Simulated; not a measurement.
Program: an electronic-structure code. Geometries: PBE0-D4/def2-TZVP. ΔE: electronic, gas phase. CCSD(T)/CBS adds triple-zeta CCSD(T) − MP2 to the extrapolated MP2 energy (def2 sets, frozen cores). DFT in def2-TZVPP. Each species was taken in one conformer, which may not be the lowest.

Consider the ligand exchange at a B–C bond: `C[SiH2]C(F)BF` + `CC(=O)O` → `CC(=O)OBF` + `C[SiH2]CF`.

```csv
level,ΔE (kcal/mol),difference from CCSD(T)/CBS
ωB97X-V,-23.8,0.8
B2PLYP,-25.4,-0.8
MP2/def2-TZVPP,-25.0,-0.4
CCSD/def2-TZVPP,-25.4,-0.8
CCSD(T)/def2-TZVPP,-25.0,-0.4
HF/def2-QZVPP,-28.9,-4.3
MP2/def2-QZVPP,-24.9,-0.3
SCS-MP2/def2-QZVPP,-25.7,-1.1
HF/CBS(def2),-29.0,-4.4
MP2/CBS(def2),-24.7,-0.1
CCSD(T)/CBS,-24.6,0
```

Largest T1 diagnostic among the species: 0.015.

From PBE to PBE0 (25 % exact exchange), in def2-TZVPP and without D4, ΔE moves by −1.0 kcal/mol. In def2-TZVPP, CCSD(T) changes the Hartree–Fock value by +3.6 kcal/mol (the triples alone add +0.4 kcal/mol) and MP2 changes it by +3.6 kcal/mol.

CCSD(T)/CBS has its own doubt, a few kJ/mol and more with outer-core shells, so smaller differences from it don't rank the levels.

Wall-clock times of runs on species here: PBE0-D4/def2-TZVP vibrational analysis (3 runs), 43 s to 3.1 min each. They ran on 2 to 4 threads of Arm Neoverse V1 or Arm Neoverse V2 (where recorded). Some shared hosts; development build.
